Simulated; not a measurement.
Ionisation ladder of manganese, from Mn I to Mn IV. Each ion is in the ground configuration listed by NIST, and IE = E(next ion) - E(this ion). All-electron calculation, scalar-relativistic Kohn-Sham, PBE, spin-polarised, spherical densities, finite nucleus; open shells are filled with parallel spins first; Fermi nuclear charge, rms radius 3.7057 fm. Program: a radial shooting solver on a logarithmic mesh with Libxc functionals.

species  configuration  IE, Delta-SCF (eV)  <r> HOMO (bohr)  IE, NIST (eV)       kind  error (eV)
Mn I      [Ar] 3d5 4s2               7.236             3.28          7.434       exp.      -0.199
Mn II     [Ar] 3d5 4s1              16.299             2.74         15.640       exp.      +0.659
Mn III        [Ar] 3d5              34.136             1.13          33.67       exp.      +0.468
Mn IV         [Ar] 3d4              52.363             1.03           51.2  semi-emp.      +1.153

Reference values: NIST Atomic Spectra Database (exp. = measured, semi-emp. = semi-empirical, theory = theoretical value adopted there). Errors are taken from the NIST values before rounding. The ionisation energy per charge of the ion left behind rises most, in proportion, at Mn III ([Ar] 3d5), from 8.149 to 11.379 eV. Against the entries that are not theoretical the mean signed error is +1.3 % and the largest +4.2 %. Open shells are spherical and high-spin; term and fine-structure splittings are not resolved.

Time and hardware: 5 timed runs behind this took 0.09 to 2.5 s of wall time each (median 0.12 s), on one thread (processor not recorded).
